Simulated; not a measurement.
Results of a calculation; reference values are marked as such.
Effect of the nuclear size on neutral tennessine, [Rn] 5f14 6d10 7s2 7p5. Code: a radial shooting solver on a logarithmic mesh with Libxc functionals. Model: Dirac Kohn-Sham, exchange-only LDA, spin-unpolarised, spherical densities, finite nucleus; open shells are shared between the two j in proportion to 2j + 1; Fermi nuclear charge, rms radius 6.13 fm. The rms radius is varied about that value; shifts are against it.

rms radius (fm)  total energy shift (eV)  density at nucleus (e/bohr^3)  1s1/2 shift (meV)  2s1/2 shift (meV)  6s1/2 shift (meV)  6p1/2 shift (meV)  7s1/2 shift (meV)  7p1/2 shift (meV)  7p3/2 shift (meV)
5.277                              -1180                       6.46e+07            -409000             -93000               -529              -96.5              -86.6              -10.1               3.15
5.9205                              -289                      5.727e+07             -99900             -22700               -129              -23.6              -21.1              -2.48              0.770
6.1289                                 0                      5.524e+07              0.000              0.000              0.000              0.000              0.000              0.000              0.000
6.7173                               815                      5.018e+07             281000              63800                362               66.8               59.3               7.01              -2.17
6.7908                               916                      4.961e+07             317000              71700                407               75.1               66.6               7.89              -2.45

Slopes of the eigenvalues against <r^2> in GHz/fm^2, as finite differences over the two radii next to the reference (eigenvalue slopes, not the field-shift constants of lines): 1s1/2 9160000, 2s1/2 2080000, 6s1/2 11800, 6p1/2 2170, 7s1/2 1930, 7p1/2 228, 7p3/2 -70.7.

Run times: 5 timed runs behind this needed 0.24 s of wall time each, on one thread (processor not recorded).
